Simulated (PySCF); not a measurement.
# Electric field gradients of trans-Ru(SiH3)2(CO)4 (SMILES [O+]#[C-]->[Ru]([SiH3])([SiH3])(<-[C-]#[O+])(<-[C-]#[O+])<-[C-]#[O+])

Geometry:
```json
{"atom": "Ru1", "x (Å)": "-0.003", "y (Å)": "-0.004", "z (Å)": "0.003"}
{"atom": "Si2", "x (Å)": "-0.012", "y (Å)": "-0.011", "z (Å)": "2.491"}
{"atom": "H3", "x (Å)": "-1.385", "y (Å)": "-0.218", "z (Å)": "3.056"}
{"atom": "H4", "x (Å)": "0.495", "y (Å)": "1.278", "z (Å)": "3.065"}
{"atom": "H5", "x (Å)": "0.850", "y (Å)": "-1.099", "z (Å)": "3.057"}
{"atom": "Si6", "x (Å)": "0.010", "y (Å)": "0.017", "z (Å)": "-2.484"}
{"atom": "H7", "x (Å)": "-0.317", "y (Å)": "-1.324", "z (Å)": "-3.069"}
{"atom": "H8", "x (Å)": "1.343", "y (Å)": "0.415", "z (Å)": "-3.044"}
{"atom": "H9", "x (Å)": "-0.991", "y (Å)": "0.981", "z (Å)": "-3.044"}
{"atom": "C10", "x (Å)": "1.932", "y (Å)": "-0.021", "z (Å)": "0.018"}
{"atom": "O11", "x (Å)": "3.070", "y (Å)": "-0.031", "z (Å)": "0.021"}
{"atom": "C12", "x (Å)": "-1.937", "y (Å)": "0.012", "z (Å)": "-0.023"}
{"atom": "O13", "x (Å)": "-3.075", "y (Å)": "0.019", "z (Å)": "-0.035"}
{"atom": "C14", "x (Å)": "0.014", "y (Å)": "1.931", "z (Å)": "0.010"}
{"atom": "O15", "x (Å)": "0.025", "y (Å)": "3.069", "z (Å)": "0.018"}
{"atom": "C16", "x (Å)": "-0.019", "y (Å)": "-1.938", "z (Å)": "0.009"}
{"atom": "O17", "x (Å)": "-0.028", "y (Å)": "-3.076", "z (Å)": "0.011"}
```

[PySCF 2.14.0: field gradients with picture change; PBE0/pcSseg-1 (x2c-TZVPall-2c with s functions decontracted on Ru, pcSseg-1 with s functions decontracted on Si), 2c X2C, spin–orbit coupling included (SNSO), gas phase, Gaussian nuclear model, structure from PBE0-D3(BJ)/def2-SVP]

Quadrupole moments (barn): 17O -0.02558.

Question: Give Vzz, the asymmetry η and eQq/h.

Answer: 
| nucleus | atoms | Vzz (au) | η | eQq/h (MHz) |
| --- | --- | --- | --- | --- |
| 17O | O11/O13/O15/O17 | 0.345 | 0.52 | -2.07 |

Question: What do the heavy atoms' gradients become without picture change?

Answer: 
```tsv
atoms	with picture change	without
Ru1	-1.451	-1.362
```

Vzz in au. Without picture change the untransformed operator acts on decoupled orbitals, whose amplitude near the nucleus is too large, though p and d parts of opposite sign can make the total fall.

Cost: the PySCF run behind this (17 atoms in its input) needed 15 min on one thread of Arm Neoverse V1, with a peak memory of 2.5 GiB. The host was shared with other jobs, which can slow a run.
